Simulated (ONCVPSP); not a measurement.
# How hard is this plutonium (Pu) ONCV potential?

| Quantity | Value |
| --- | --- |
| Element | plutonium |
| Generator | ONCVPSP 4.0.1 |
| Type | optimised norm-conserving Vanderbilt (ONCV) |
| Functional | LDA (Perdew-Wang 92) |
| Relativity | scalar-relativistic |
| Frozen core | [Xe] 4f14 5d10 |
| Valence charge | 16 |
| Reference configuration | 5f6 6s2 6p6 7s1 (charge +1) |
| Partial waves | 6s+7s: rc 2.55 bohr, ncon 3, nbas 7, qcut 6.3 1/bohr, 3 projectors, debl 2.5 Ha; 6p: rc 2.80 bohr, ncon 4, nbas 8, qcut 4.3 1/bohr, 2 projectors, debl 2.8 Ha; d scattering state at 0.29 Ha: rc 2.35 bohr, ncon 3, nbas 7, qcut 4.7 1/bohr, 3 projectors, debl 3.6 Ha; 5f: rc 1.55 bohr, ncon 4, nbas 8, qcut 11.3 1/bohr, 2 projectors, debl 3.5 Ha |
| Local potential | polynomial inside 1.20 bohr (lpopt 5, dvloc0 6 Ha) |
| Core correction | Teter function, fcfact 3, rcfact 1.45 |

In the d channel the program set the typed energies aside and used 0.050, 3.650, 7.250 Ha.

Task: For each optimised wave give the share of its norm inside rc, the residual kinetic energy above qcut (Ha) and the cutoffs (Ha) for errors of 10, 1, 0.1 and 0.01 mHa per electron.

Result:

| wave | norm inside rc | residual KE | 10 mHa | 1 mHa | 0.1 mHa | 0.01 mHa |
| --- | --- | --- | --- | --- | --- | --- |
| 6s | 0.982 | 7.1e-09 | 8.3 | 11.2 | 13.5 | 15.4 |
| 7s | 0.142 | 5.3e-09 | 6.5 | 10.2 | 12.9 | 15.1 |
| s projector 3 | 0.136 | 6.9e-08 | 10.1 | 13.4 | 15.6 | 17.2 |
| 6p | 0.941 | 6.1e-07 | 4.0 | 5.2 | 6.3 | 7.2 |
| p projector 2 | 0.162 | 1.0e-04 | 4.3 | 5.4 | 9.3 | 32.1 |
| d projector 1 | 0.126 | 3.9e-06 | 3.3 | 4.7 | 5.9 | 9.3 |
| d projector 2 | 0.122 | 5.5e-04 | 7.4 | 10.6 | 25.6 | 48.1 |
| d projector 3 | 0.104 | 2.9e-02 | 14.2 | 23.5 | 53.9 | 63.9 |
| 5f | 0.678 | 7.3e-07 | 40.0 | 47.8 | 54.0 | 58.7 |
| f projector 2 | 0.098 | 4.9e-06 | 41.2 | 50.2 | 56.8 | 62.5 |

The occupied waves need 48 Ha and 54 Ha for 1 and 0.1 mHa. Note: no bound ghost flagged; GHOST(+) flagged for p at 69.8 eV, d at 284.1 eV. 2 of 4 tests not solved or not reliable.

The ONCVPSP run behind this took 5 s of wall time on one thread (processor not recorded).
